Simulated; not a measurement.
Values are calculated unless marked as measured or tabulated.
A nucleus of charge 88.9 with 86 electrons, 86 electrons, occupied as [Rn]. Level of theory: scalar-relativistic Kohn-Sham, BLYP, spin-polarised, spherical densities, point nucleus (a radial shooting solver on a logarithmic mesh with Libxc functionals).

Normalised radial functions P(r) = r R(r), r in bohr:

r               6p
0.0007622   0.0012
0.001183    0.0024
0.001838    0.0048
0.002876    0.0098
0.004466    0.0194
0.006934    0.0372
0.01085     0.0682
0.01685     0.1113
0.02617     0.1496
0.04063     0.1313
0.06359    -0.0093
0.09873    -0.1931
0.1533     -0.1138
0.2399      0.2502
0.3726      0.1300
0.5785     -0.4160
0.8982     -0.1147
1.406       0.7254
2.183       0.7370
3.389       0.2451
5.305       0.0218

6p: eigenvalue -39.709 eV, 4 radial nodes at r = 0.0623, 0.177, 0.412, 0.952 bohr, <r> = 1.94 bohr, 90 % of the charge inside 2.78 bohr.

Cost: the run behind this took 0.38 s of wall time on one thread (processor not recorded).
